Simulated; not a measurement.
InEt2(nPr) (C₇H₁₇In). Total charge 0; triplet. Geometry PBE-D4/def2-SVP, that of the neutral singlet; atoms count from 1.

Cartesian coordinates in Å:
```
In -0.301 0.543 0.308
C -1.643 1.410 -1.230
C -1.466 2.928 -1.378
H -2.689 1.163 -0.949
H -1.438 0.896 -2.193
H -2.145 3.355 -2.151
H -1.682 3.471 -0.434
H -0.433 3.204 -1.680
C -0.992 0.395 2.410
C -1.923 -0.804 2.641
H -1.510 1.345 2.662
H -0.098 0.333 3.065
H -2.278 -0.863 3.694
H -2.831 -0.760 2.003
H -1.423 -1.772 2.423
C 1.686 -0.241 -0.280
C 1.609 -1.640 -0.910
C 2.978 -2.196 -1.325
H 2.338 -0.255 0.619
H 2.141 0.477 -0.997
H 0.942 -1.623 -1.801
H 1.135 -2.355 -0.199
H 3.659 -2.271 -0.451
H 2.896 -3.207 -1.778
H 3.467 -1.532 -2.068
```

In the def2 sets In takes a core potential; there is no spin–orbit coupling. At PBE0-D4/def2-TZVP a singlet of charge 0 lies 3.74 eV below the triplet at the same geometry.

Q: Estimate the Mulliken populations from the PBE0/def2-TZVP orbitals of the program.

A: 
```tsv
atom	charge (e)	spin (α − β)
In1	0.15	1.13
C2	-0.33	0.41
C3	-0.37	-0.02
H4	0.15	-0.01
H5	0.16	0.01
H6	0.13	0.06
H7	0.14	0.01
H8	0.15	0.00
C9	-0.31	0.47
C10	-0.37	-0.02
H11	0.16	-0.01
H12	0.16	0.01
H13	0.13	0.06
H14	0.14	0.01
H15	0.15	0.01
C16	-0.47	-0.12
C17	-0.21	0.01
C18	-0.34	0.01
H19	0.12	0.00
H20	0.13	0.00
H21	0.10	-0.01
H22	0.11	-0.01
H23	0.11	0.00
H24	0.12	0.00
H25	0.11	0.00
```
Mulliken values and Mayer orders depend strongly on the basis.

Q: Where does the spin sit?

A: Summed by element: In 1.13, C 0.74, H 0.14, of 2 unpaired in all. Largest on single atoms: In1 1.13, C9 0.47, C2 0.41.

Q: And the Mayer bond orders between bonded heavy atoms (over 0.3)?

A: In1–C2 0.64 (2.22 Å); In1–C9 0.61 (2.22 Å); In1–C16 0.80 (2.22 Å); C2–C3 1.04 (1.54 Å); C9–C10 1.04 (1.54 Å); C16–C17 1.03 (1.54 Å); C17–C18 0.98 (1.53 Å).
